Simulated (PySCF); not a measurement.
# $^{19}$F chemical shifts

- shieldings: GIAO PBE0/pcSseg-1
- coordinates at the GFN2-xTB level
- code: PySCF 2.14.0 with density-fitted response routines
- non-relativistic Hamiltonian, in vacuum, averaged over atoms made equivalent by symmetry, fast rotation or ring inversion, a single conformation

Shieldings were converted by a linear fit to measured shifts: $^{19}$F: δ = 146.13 − 0.903σ +14.6 on sp3 carbon (rms 6.0 ppm, 223 shifts, 7.0 ppm with the 5 outliers that the fit left out vs CFCl3, solution or neat liquid). A few per cent of atoms miss by over 2 rms, more outside the fitted compound classes.

Problem. Give the $^{19}$F shifts of `CC([SiH3])=C=PCC(F)(F)F`, `C[P@@H](=O)c1ccc(F)cc1`, `Cc1pcoc1F`, `Fc1ccccc1`.

Solution. 
```json
{"compound": "CC([SiH3])=C=PCC(F)(F)F", "environment": "fluorine of a CF3 group (×3)", "δ (ppm)": "-58.9"}
{"compound": "C[P@@H](=O)c1ccc(F)cc1", "environment": "aryl fluorine", "δ (ppm)": "-106.2"}
{"compound": "Cc1pcoc1F", "environment": "aryl fluorine", "δ (ppm)": "-110.0"}
{"compound": "Fc1ccccc1", "environment": "aryl fluorine", "δ (ppm)": "-111.2"}
```

Timing: 4 timed runs behind this (PBE0/pcSseg-1 NMR shielding; inputs of 11 to 18 atoms) took 12 s to 1.9 min of wall time each, on one thread of Arm Neoverse V1 (where recorded). Some hosts were shared with other jobs, which can slow a run.
